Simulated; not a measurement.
The numbers below are computed, except where a source is named.
Species: Ni2+. Configuration: [Ne] 3s1 3p6 3d8 4p1 (not the ground configuration).

Level of theory: scalar-relativistic Kohn-Sham, SCAN, spin-polarised, spherical densities, finite nucleus; open shells are filled with parallel spins first; meta-GGA in the generalised Kohn-Sham scheme; Fermi nuclear charge, rms radius 3.7757 fm (a radial shooting solver on a logarithmic mesh with Libxc functionals).

Energy parts (eV):
| part | energy |
|---|---|
| total | -41240.029 |
| kinetic | 41812.967 |
| electron-nucleus | -98251.550 |
| Hartree | 16900.343 |
| exchange-correlation | -1701.789 |

Orbitals (lengths in bohr, moments of r in powers of bohr; r(90%) holds 90 % of the orbital's charge):
\begin{tabular}{lrrrrr}
orbital & occ. & eigenvalue (eV) & r(90%) & <r^2> & <r> \\ \hline
1s up & 1 & -8274.120 & 0.0966 & 0.003937 & 0.05410 \\
1s down & 1 & -8273.246 & 0.0966 & 0.003937 & 0.05410 \\
2s up & 1 & -1025.346 & 0.379 & 0.07061 & 0.2445 \\
2s down & 1 & -1023.216 & 0.378 & 0.07045 & 0.2443 \\
2p up & 3 & -884.9874 & 0.352 & 0.05689 & 0.2153 \\
2p down & 3 & -883.0165 & 0.352 & 0.05673 & 0.2150 \\
3s up & 1 & -147.6160 & 1.09 & 0.6156 & 0.7312 \\
3p up & 3 & -106.0038 & 1.17 & 0.6850 & 0.7638 \\
3p down & 3 & -99.9140 & 1.19 & 0.7019 & 0.7724 \\
3d up & 5 & -39.7592 & 1.49 & 0.9917 & 0.8839 \\
3d down & 3 & -34.9276 & 1.55 & 1.065 & 0.9131 \\
4p up & 1 & -18.2269 & 3.89 & 7.874 & 2.634 \\
\end{tabular}

The highest occupied level is 4p up at -18.227 eV. Summed over all electrons, <r^2> = 21.30 bohr^2, which gives a Langevin (diamagnetic) susceptibility term of -16.9 x 10^-6 cm^3/mol.

Empty levels of this run are not shown, since the potential may be unsettled where no density lies.

Time and hardware: the calculation behind this took 0.18 s on one thread (processor not recorded).
